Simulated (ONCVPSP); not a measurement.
# bismuth: ONCV pseudisation with PBE, scalar-relativistic reference atom.

```
Element                 : bismuth (Bi)
Generator               : ONCVPSP 4.0.1
Type                    : optimised norm-conserving Vanderbilt (ONCV)
Functional              : PBE
Relativity              : scalar-relativistic
Frozen core             : [Xe] 4f14 5d10
Valence charge          : 5
Reference configuration : 6s2 6p1 (charge +2)
Partial waves           : 6s: rc 1.50 bohr, ncon 4, nbas 9, qcut 5.4 1/bohr, 2 projectors, debl 1.2 Ha; 6p: rc 2.10 bohr, ncon 5, nbas 8, qcut 4.5 1/bohr, 1 projector; d scattering state at 0.44 Ha: rc 1.80 bohr, ncon 3, nbas 6, qcut 5.6 1/bohr, 1 projector
Local potential         : polynomial inside 0.95 bohr (lpopt 5, dvloc0 4 Ha)
Core correction         : Teter function, fcfact 4.5, rcfact 1.2
```

Does the generator finish with these settings?

No. ONCVPSP 4.0.1 stopped with "optimize: ERROR ps0norm > uunorm, code will stop": the continuity conditions at rc already need more norm inside rc than the all-electron wave has, so norm conservation cannot be met. It happened in the s channel.

Timing: the ONCVPSP run behind this lasted 0.3 s of wall time on one thread (processor not recorded).
